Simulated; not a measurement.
Results of a calculation; reference values are marked as such.
All-electron atom: U54+ in [Kr] 4d2. Level of theory: Dirac Kohn-Sham, BLYP, spin-unpolarised, spherical densities, finite nucleus; open shells fill j = l - 1/2 first; Fermi nuclear charge, rms radius 5.8571 fm (a radial shooting solver on a logarithmic mesh with Libxc functionals).

Radial electron density D(r) = 4 pi r^2 rho(r):

r (bohr)   D(r) (e/bohr)
0.0009054          20.11
0.00117            28.09
0.001499           38.27
0.001936           51.68
0.002481           67.57
0.003205           86.49
0.004107           105.9
0.005305           124.5
0.006798           137.7
0.008781           142.9
0.01125            138.9
0.01454            129.8
0.01863            125.7
0.02406            136.4
0.03083            159.4
0.03983            176.3
0.05104            166.1
0.06593            140.2
0.08449            138.4
0.1091             159.6
0.141              143.7
0.1807             87.46
0.2334             56.49
0.2991             51.31
0.3863             27.71
0.495              6.302
0.6395            0.4540
0.8195           0.01005

D(r) has 3 maxima, at r = 0.00885, 0.0415, 0.116 bohr, and minima at 0.0180, 0.0755 bohr, inside which lie 2.07, 10.90 electrons.

The calculation behind this took 0.09 s on one thread (processor not recorded).
